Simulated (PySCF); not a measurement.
Job file and geometry (Å, from GFN2-xTB) of an NMR shielding run on SMILES CC[O][GaH][c]1ccco1, C6H9GaO2, PySCF 2.14.0, density-fitted response routines, GIAO PBE0/pcSseg-1 NMR shielding, non-relativistic, gas phase; density fitting, a coarse starting grid and PySCF grid level 2 are the driver's defaults:

```
$ OMP_NUM_THREADS=1 python probes_run.py task.json out

{"job": {"kind": "nmr", "xc": "PBE0", "basis": "pcSseg-1"}, "charge": 0, "multiplicity": 1}
C     -2.942906    -0.158701    -0.333747
C     -2.779293    -0.658967     1.095973
O     -1.425204    -0.819905     1.439873
Ga     0.260092    -0.657255     1.186226
C      1.403120     0.247515    -0.157612
C      1.645086     1.042370    -1.242518
C      3.046778     1.040689    -1.439498
C      3.567077     0.247706    -0.463743
O      2.591530    -0.235937     0.314841
H     -2.444994     0.804919    -0.442358
H     -2.480284    -0.866906    -1.020956
H     -3.996570    -0.053326    -0.579818
H     -3.237423     0.051305     1.795285
H     -3.278700    -1.629048     1.211287
H      0.984911    -1.441032     2.284929
H      0.913917     1.566941    -1.827205
H      3.587328     1.562254    -2.203651
H      4.576775    -0.036305    -0.235629
```

Task: Write the output of this run.

Result: 
```
coarse grid: 71104 points
cycle   1  E = -2308.1857922014  dE =  9.602e-01  |g| = 1.275e+00  |ddm| = 4.092e+00
cycle   2  E = -2307.6626999244  dE =  5.231e-01  |g| = 2.086e+00  |ddm| = 2.031e+00
cycle   3  E = -2308.3546768796  dE = -6.920e-01  |g| = 4.207e-01  |ddm| = 1.570e+00
cycle   4  E = -2308.3869664186  dE = -3.229e-02  |g| = 1.028e-01  |ddm| = 3.307e-01
cycle   5  E = -2308.3882179351  dE = -1.252e-03  |g| = 3.462e-02  |ddm| = 8.635e-02
cycle   6  E = -2308.3884169544  dE = -1.990e-04  |g| = 1.502e-02  |ddm| = 3.173e-02
cycle   7  E = -2308.3884650242  dE = -4.807e-05  |g| = 3.652e-03  |ddm| = 1.438e-02
cycle   8  E = -2308.3884677088  dE = -2.685e-06  |g| = 1.061e-03  |ddm| = 3.299e-03
final grid: 151304 points
cycle   9  E = -2308.3884762316  dE =  4.495e-07  |g| = 1.781e-03  |ddm| = 2.463e-03
cycle  10  E = -2308.3884744951  dE =  1.737e-06  |g| = 3.274e-03  |ddm| = 3.897e-03
cycle  11  E = -2308.3884769678  dE = -2.473e-06  |g| = 2.885e-04  |ddm| = 2.555e-03
cycle  12  E = -2308.3884769848  dE = -1.703e-08  |g| = 3.809e-05  |ddm| = 1.995e-04
cycle  13  E = -2308.3884769851  dE = -3.010e-10  |g| = 8.257e-06  |ddm| = 3.159e-05
converged SCF energy = -2308.3884769851

GIAO shielding tensors (ppm)
atom      isotropic    diamagn.    paramagn.     s11        s22        s33       span
  0 C      162.493     251.563     -89.070    142.506    161.024    183.948     41.442
  1 C      117.459     238.760    -121.301     89.689     96.922    165.766     76.077
  2 O      213.075     402.512    -189.438    160.850    174.262    304.111    143.261
  3 Ga    1434.795    2641.598   -1206.804   1284.393   1444.810   1575.180    290.787
  4 C       21.708     258.398    -236.690    -63.986     21.029    108.081    172.068
  5 C       62.305     254.066    -191.761    -29.888     59.415    157.388    187.275
  6 C       69.242     259.071    -189.829    -20.871     66.187    162.411    183.282
  7 C       32.376     249.016    -216.641    -46.307     33.319    110.115    156.421
  8 O       -6.585     400.698    -407.284   -144.700   -120.675    245.620    390.319
  9 H       30.092      33.457      -3.365     26.688     29.475     34.114      7.426
 10 H       30.237      32.610      -2.373     27.465     29.238     34.008      6.543
 11 H       30.409      28.083       2.326     26.355     27.375     37.498     11.142
 12 H       27.155      27.667      -0.512     22.043     26.582     32.842     10.799
 13 H       27.105      27.053       0.052     21.742     26.793     32.779     11.037
 14 H       26.315      29.241      -2.926     18.538     22.225     38.182     19.643
 15 H       24.520      33.753      -9.233     21.852     24.366     27.340      5.488
 16 H       24.862      30.604      -5.742     22.877     25.764     25.945      3.068
 17 H       23.728      28.241      -4.513     20.844     24.264     26.075      5.231
```

Relativistic effects, spin–orbit coupling among them, are left out; they matter for Ga and for the light atoms bonded to it.

Size and cost of the density-fitted run: 222 basis functions, 87 s wall time on 1 thread of an Arm Neoverse N1, shared host; peak memory 0.94 GiB.
